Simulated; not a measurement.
Coulomb parameter of the 4f shell of neutral europium in the model configuration [Xe] 4f6 6s2 6p1, as a second difference U = [E(n + 0.5) + E(n - 0.5) - 2 E(n)] / (0.5)^2 with all orbitals relaxed. "Bare": the charge of the atom changes with n. "Screened": the 6p shell takes up the change at fixed total charge, which measures U(4f,4f) + U(6p,6p) - 2 U(4f,6p). Calculated with a radial shooting solver on a logarithmic mesh with Libxc functionals: scalar-relativistic Kohn-Sham, r2SCAN, spin-unpolarised, spherical densities, finite nucleus; meta-GGA in the generalised Kohn-Sham scheme; Fermi nuclear charge, rms radius 5.1115 fm. Estimate both.

Answer. U(bare) = 14.493 eV, U(screened by 6p) = 8.816 eV, against the Slater integral F0(4f,4f) = 28.681 eV with frozen orbitals. The step up makes a negative ion, whose loosely bound charge lowers the bare value.

Cost: 5 timed runs behind this needed 0.16 to 0.19 s of wall time each (median 0.18 s), on one thread (processor not recorded).
